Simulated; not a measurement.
The multiplicity was assumed; other spin states weren't computed.

Cartesian coordinates (Å):
```xyz
57

Cr     0.0000     0.0000    -0.0009
N      1.9828    -0.0004    -0.0001
N      2.4000     2.3990     0.0003
C      2.7899     1.1285     0.0005
C      2.7894    -1.1296     0.0004
C      4.1901     0.7085     0.0015
C      4.1898    -0.7103     0.0014
C      5.3909     1.4333     0.0026
C      5.3903    -1.4355     0.0024
C      6.5906     0.7063     0.0036
C      6.5903    -0.7090     0.0036
H      5.3764     2.5329     0.0026
H      5.3753    -2.5351     0.0024
H      7.5516     1.2428     0.0045
H      7.5511    -1.2460     0.0045
N      0.0004     1.9828    -0.0005
N     -2.3990     2.4000    -0.0007
C     -1.1285     2.7899    -0.0005
C      1.1296     2.7894    -0.0002
C     -0.7085     4.1901    -0.0004
C      0.7103     4.1898    -0.0003
C     -1.4333     5.3909    -0.0005
C      1.4355     5.3903    -0.0002
C     -0.7063     6.5906    -0.0005
C      0.7090     6.5903    -0.0004
H     -2.5329     5.3764    -0.0006
H      2.5351     5.3753    -0.0001
H     -1.2428     7.5516    -0.0005
H      1.2460     7.5511    -0.0004
N     -1.9828     0.0004    -0.0013
N     -2.4000    -2.3990    -0.0019
C     -2.7899    -1.1285    -0.0017
C     -2.7894     1.1296    -0.0010
C     -4.1901    -0.7085    -0.0016
C     -4.1898     0.7103    -0.0010
C     -5.3909    -1.4333    -0.0019
C     -5.3903     1.4356    -0.0006
C     -6.5906    -0.7063    -0.0014
C     -6.5903     0.7090    -0.0007
H     -5.3763    -2.5329    -0.0023
H     -5.3753     2.5351     0.0000
H     -7.5516    -1.2428    -0.0015
H     -7.5511     1.2460    -0.0003
N     -0.0004    -1.9828    -0.0011
N      2.3990    -2.4000     0.0001
C      1.1285    -2.7899    -0.0005
C     -1.1296    -2.7894    -0.0015
C      0.7085    -4.1901    -0.0005
C     -0.7103    -4.1898    -0.0012
C      1.4333    -5.3909     0.0002
C     -1.4355    -5.3903    -0.0011
C      0.7063    -6.5906     0.0003
C     -0.7090    -6.5903    -0.0003
H      2.5329    -5.3764     0.0008
H     -2.5351    -5.3753    -0.0016
H      1.2428    -7.5516     0.0009
H     -1.2460    -7.5511    -0.0002
```
Charge 0, spin multiplicity 5.

Problem. Predict the charge on the central atom (Mulliken), highest occupied spin orbital, dipole moment and total energy from PBE0-D3(BJ)/def2-SVP // PBE-D3(BJ)/def2-SVP.

Solution. 
The charge on the central atom (Mulliken) comes out as 0.84 e. The highest occupied spin orbital is -5.30 eV. The dipole moment is 0.00 D and the total energy is -73700.08 eV.
